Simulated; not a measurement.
Reactions of `O[CH]([SiH3])[GeH3]`.

Computed with an electronic-structure code on PBE0-D4/def2-TZVP structures; ΔE is electronic, products minus reactants. CBS: MP2 limit from def2 TZ/QZ plus the TZ coupled-cluster correction, frozen cores. This one scheme is used for every species. def2 core potentials past Kr. For Ge, Te outer-core shells are correlated without core-valence functions, which leaves a few kJ/mol of doubt a bond. Scalar relativity is left out up to krypton. One conformer a species, not always the lowest.

```json
{"reaction": "`O[CH]([SiH3])[GeH3]` + HCl → `O[CH](Cl)[GeH3]` + SiH₄", "CCSD/CBS(def2) (kJ/mol)": "33"}
{"reaction": "`O[CH]([SiH3])[GeH3]` + `CC(=N)[SiH3]` → `C/C([SiH3])=N\\[SiH3]` + `O[CH2][GeH3]`", "CCSD/CBS(def2) (kJ/mol)": "-36"}
{"reaction": "`O[CH]([SiH3])[GeH3]` → `CO[SiH2][GeH3]`", "CCSD/CBS(def2) (kJ/mol)": "-138"}
{"reaction": "`O[CH]([SiH3])[GeH3]` → `O[CH2][GeH3]` + `[SiH2]`", "CCSD/CBS(def2) (kJ/mol)": "220"}
{"reaction": "`O[CH]([SiH3])[GeH3]` + H₂Te → `OC([SiH3])[TeH]` + GeH₄", "CCSD/CBS(def2) (kJ/mol)": "5"}
{"reaction": "`O[CH]([SiH3])[GeH3]` + `B1B[SiH2]1` → `[SiH3]B1B[SiH2]1` + `O[CH2][GeH3]`", "CCSD/CBS(def2) (kJ/mol)": "-31"}
```

**Question.** Give the CCSD(T)/CBS values in the same order. (Best estimate.)

**Answer.** Computed: 32, -34, -135, 226, 2, -31 kJ/mol.

Largest T1 diagnostic: 0.015, for `[SiH3]B1B[SiH2]1`.

Wall-clock times of runs on species here (2 to 14 atoms): PBE0-D4/def2-TZVP relaxation (14 runs), 0.65 to 69 s each; PBE0-D4/def2-TZVP vibrational analysis (11 runs), 0.9 s to 4.7 min each. They ran on 2 to 4 threads of various AMD EPYC, Arm Neoverse and Intel Xeon processors (where recorded). Some hosts were shared with other jobs. The program was a development build.
